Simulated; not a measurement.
A set of 12 reactions (ligand exchange), with CCSD(T)/CBS values in kJ/mol:

```tsv
reaction	ΔE
`[CH3][AlH][OH]` + `O[SiH](F)F` → `[CH3][AlH][O][SiH](F)F` + H₂O	-31.8
`BN1[SiH2][SiH]1Cl` + `N=C([SiH3])S` → `BSC(=N)[SiH3]` + `Cl[SiH]1N[SiH2]1`	16.9
`[BH2][GeH2][CH2][SiH3]` + `NBS` → `[SiH3]NBS` + `[BH2][GeH2][CH3]`	-38.7
`[SiH3][AlH][SH]` + `[SiH3]S` → `[SiH3][AlH][S][SiH3]` + H₂S	-8.5
`BC([SiH3])[SiH2]F` + `CN[SiH2]Cl` → `CN([SiH2]F)[SiH2]Cl` + `BC[SiH3]`	-50.7
`[SiH3][O][SnH2][Cl]` + `OBN[SiH3]` → `OBN([SiH3])[SiH3]` + `[OH][SnH2][Cl]`	55.2
`[SiH3][O][SnH2][Cl]` + `[OH][InH2]` → `[SiH3][O][InH2]` + `[OH][SnH2][Cl]`	-3.1
`[NH2][AlH][CH]([SiH3])Cl` + `B/C=C/O` → `B/C=C/O[SiH3]` + `[NH2][AlH][CH2]Cl`	-68.9
`O[Si](O)([SiH3])Br` + `N=C(O)F` → `O/C(F)=N/[SiH3]` + `O[SiH](O)Br`	-53.1
`[SiH3]B[SiH2][SiH3]` + `[OH][GaH2]` → `[SiH3][O][GaH2]` + `[SiH3]B[SiH3]`	-86.1
`CB(C)[SiH3]` + CH₃SH → `CSB(C)C` + SiH₄	-119.8
`B[Si]1(O)CN1` + `CC(N)F` → `BNC(C)F` + `O[SiH]1CN1`	-166.8
```

Program: an electronic-structure code. Geometries: PBE0-D4/def2-TZVP. ΔE: electronic, gas phase. CBS: MP2 limit from def2 TZ/QZ plus the TZ coupled-cluster correction, frozen cores. This one scheme is used for every species. Double bonds are as drawn, so ΔE can hold a change between cis and trans. DFT in def2-TZVPP. def2 core potentials past Kr. For Br, Ga, Ge, In, Sn outer-core shells are correlated without core-valence functions, which leaves a few kJ/mol of doubt a bond. Scalar relativity is left out up to krypton. Each species was taken in one conformer, which may not be the lowest. Close contacts that the SMILES don't draw, and that count in the energies: Cl···Al 2.70 Å in `[NH2][AlH][CH2]Cl`.

Q: Give the mean, mean absolute and largest difference (level minus CCSD(T)/CBS, kJ/mol) for: PBE-D4, r2SCAN-D4, ωB97X-V, ωB97M-V, PBE, r2SCAN, HF/def2-TZVPP, MP2/def2-TZVPP, SCS-MP2/def2-TZVPP, CCSD(T)/def2-TZVPP, HF/def2-QZVPP, MP2/def2-QZVPP, MP2/CBS(def2), CCSD/CBS(def2). (Estimate.)

A: Computed: 
```csv
level,mean,mean absolute,largest
PBE-D4,7.7,9.7,30.9
r2SCAN-D4,2.3,3.1,10.3
ωB97X-V,1.4,1.7,5.0
ωB97M-V,-0.1,2.1,5.2
PBE,7.9,9.7,28.0
r2SCAN,2.4,3.0,9.3
HF/def2-TZVPP,-5.2,13.7,-41.4
MP2/def2-TZVPP,-3.3,4.1,-10.8
SCS-MP2/def2-TZVPP,-3.7,5.7,-15.7
CCSD(T)/def2-TZVPP,-0.4,1.3,2.4
HF/def2-QZVPP,-5.7,14.6,-43.4
MP2/def2-QZVPP,-3.2,3.5,-10.0
MP2/CBS(def2),-2.9,3.0,-9.7
CCSD/CBS(def2),-0.3,2.1,-6.1
```

The largest T1 diagnostic in the set is 0.017, for `[OH][InH2]` (customary mark 0.02).

CCSD(T)/CBS is a level of theory with its own doubt, and the functionals carry their triple-zeta basis error, so these figures describe this set and don't rank the functionals.

Wall-clock times of runs on species here (3 to 14 atoms): PBE-D4/def2-TZVPP single point (46 runs), 0.2 to 6 s each on 2 to 4 threads, plus one NVIDIA H100 GPU for one of the runs; B97M-V/def2-TZVPP single point (37 runs), 0.55 to 14 s each on 2 to 4 threads; MP2/def2-QZVPP single point (39 runs), 5.5 to 43 s each on 2 to 4 threads, plus one NVIDIA H100 GPU for one of the runs; PBE0-D4/def2-TZVP vibrational analysis (37 runs), 0.8 s to 5.2 min each on 2 to 4 threads. They ran on various AMD EPYC, Arm Neoverse and Intel Xeon processors (where recorded). Some hosts and some GPUs were shared, and the program was a development build.
